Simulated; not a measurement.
`CC[O][SnH2][CH3]`, charge 0, multiplicity 1.

Problem. Give a relaxed structure at PBE0-D4/def2-TZVP. (An estimate is asked.)

Solution. The program gave:
```xyz
15

C     0.331   -2.102    1.668
C     0.882   -0.873    0.984
O    -0.120   -0.306    0.175
Sn    0.269    1.323   -0.864
C    -1.566    1.708   -1.861
H     1.090   -2.565    2.304
H    -0.529   -1.839    2.287
H     0.005   -2.835    0.926
H     1.230   -0.155    1.744
H     1.764   -1.151    0.385
H     0.728    2.536    0.257
H     1.573    0.949   -1.913
H    -1.483    2.593   -2.492
H    -1.825    0.849   -2.479
H    -2.351    1.867   -1.122
```
Point group Cs.
This is one stationary point; other conformers may exist.

Wall time of a run on this molecule (15 atoms): PBE0-D4/def2-TZVP relaxation, 60 s. It ran on one NVIDIA H100 GPU, with 2 threads of AMD EPYC 7R13. The host and GPU were shared with other jobs. The program was a development build.
